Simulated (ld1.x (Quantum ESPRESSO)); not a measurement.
Scattering properties, TM potential for Pa (Z = 91)

| Quantity | Value |
| --- | --- |
| Element | protactinium |
| Generator | ld1.x (Quantum ESPRESSO) 7.5 |
| Type | norm-conserving Troullier–Martins (Kleinman–Bylander form) |
| Functional | LDA (PZ) |
| Relativity | scalar-relativistic |
| Frozen core | [Xe] 4f14 5d10 6s2 |
| Valence charge | 11 |
| Reference configuration | 5f2 6p6 6d1 7s2 7p0 |
| Partial waves | 6p (bound): rc 1.85 bohr; 6d (bound): rc 2.75 bohr; 5f (bound): rc 1.35 bohr; 7s (bound): rc 3.65 bohr |
| Local potential | the s channel |
| Core correction | a·sin(br)/r model core inside 1.15 bohr |

The phase is arctan(r·u′/u) with u = r·R(r), unwrapped; energies in Ry, scanned from -4 to 5 Ry. A pole is an energy at which the radial function vanishes at the test radius. The pseudo phase is shifted by a multiple of π to meet the all-electron one at the reference energy, and phase errors are pseudo minus all-electron; the curves can meet again beyond the range given. Levels narrower than the energy grid can be missing from the lists of poles.

| channel | radius (bohr) | reference energy (Ry) | poles, all-electron | poles, pseudo | unbroken range about the reference energy with phases within 0.05 rad | phase error 1 Ry above the reference energy (rad) |
| --- | --- | --- | --- | --- | --- | --- |
| s | 3.94 | -0.32 | -3.37, 0.63, 4.92 | 0.58, 3.15 | -3.3 to 1.2 | -0.017 |
| p | 3.94 | -1.66 | -1.62, 1.66 | -1.62, 2.40 | below -0.4 | +0.025 |
| d | 3.94 | -0.18 | 0.18, 3.34 | 0.19, 4.06 | below 0.9 | +0.034 |
| f | 3.94 | -0.18 | -0.14, 2.16 | -0.14, 3.17 | below 0.3 | +0.486 |

Phases in the s channel:

```json
{"E (Ry)": "-4.00", "all-electron": "1.431", "pseudo": "-1.709"}
{"E (Ry)": "-3.76", "all-electron": "1.425", "pseudo": "-1.714"}
{"E (Ry)": "-3.52", "all-electron": "1.414", "pseudo": "-1.720"}
{"E (Ry)": "-3.28", "all-electron": "-1.714", "pseudo": "-1.727"}
{"E (Ry)": "-3.04", "all-electron": "-1.730", "pseudo": "-1.734"}
{"E (Ry)": "-2.80", "all-electron": "-1.740", "pseudo": "-1.744"}
{"E (Ry)": "-2.56", "all-electron": "-1.752", "pseudo": "-1.754"}
{"E (Ry)": "-2.32", "all-electron": "-1.765", "pseudo": "-1.767"}
{"E (Ry)": "-2.08", "all-electron": "-1.780", "pseudo": "-1.783"}
{"E (Ry)": "-1.84", "all-electron": "-1.801", "pseudo": "-1.803"}
{"E (Ry)": "-1.60", "all-electron": "-1.828", "pseudo": "-1.831"}
{"E (Ry)": "-1.36", "all-electron": "-1.867", "pseudo": "-1.869"}
{"E (Ry)": "-1.12", "all-electron": "-1.927", "pseudo": "-1.931"}
{"E (Ry)": "-0.88", "all-electron": "-2.038", "pseudo": "-2.042"}
{"E (Ry)": "-0.64", "all-electron": "-2.301", "pseudo": "-2.305"}
{"E (Ry)": "-0.40", "all-electron": "-3.155", "pseudo": "-3.156"}
{"E (Ry)": "-0.16", "all-electron": "-4.165", "pseudo": "-4.167"}
{"E (Ry)": "0.08", "all-electron": "-4.489", "pseudo": "-4.494"}
{"E (Ry)": "0.32", "all-electron": "-4.620", "pseudo": "-4.629"}
{"E (Ry)": "0.56", "all-electron": "-4.695", "pseudo": "-4.708"}
{"E (Ry)": "0.80", "all-electron": "-4.747", "pseudo": "-4.768"}
{"E (Ry)": "1.04", "all-electron": "-4.792", "pseudo": "-4.825"}
{"E (Ry)": "1.28", "all-electron": "-4.835", "pseudo": "-4.896"}
{"E (Ry)": "1.52", "all-electron": "-4.886", "pseudo": "-5.015"}
{"E (Ry)": "1.76", "all-electron": "-4.954", "pseudo": "-5.336"}
{"E (Ry)": "2.00", "all-electron": "-5.066", "pseudo": "-6.699"}
{"E (Ry)": "2.24", "all-electron": "-5.301", "pseudo": "-7.490"}
{"E (Ry)": "2.48", "all-electron": "-5.988", "pseudo": "-7.681"}
{"E (Ry)": "2.72", "all-electron": "-7.036", "pseudo": "-7.767"}
{"E (Ry)": "2.96", "all-electron": "-7.444", "pseudo": "-7.821"}
{"E (Ry)": "3.20", "all-electron": "-7.601", "pseudo": "-7.863"}
{"E (Ry)": "3.44", "all-electron": "-7.683", "pseudo": "-7.902"}
{"E (Ry)": "3.68", "all-electron": "-7.733", "pseudo": "-7.947"}
{"E (Ry)": "3.92", "all-electron": "-7.769", "pseudo": "-8.010"}
{"E (Ry)": "4.16", "all-electron": "-7.795", "pseudo": "-8.132"}
{"E (Ry)": "4.40", "all-electron": "-7.817", "pseudo": "-8.545"}
{"E (Ry)": "4.64", "all-electron": "-7.835", "pseudo": "-10.188"}
{"E (Ry)": "4.88", "all-electron": "-7.851", "pseudo": "-10.698"}
```

The run behind this took 3.9 s of wall time on one thread (processor not recorded).
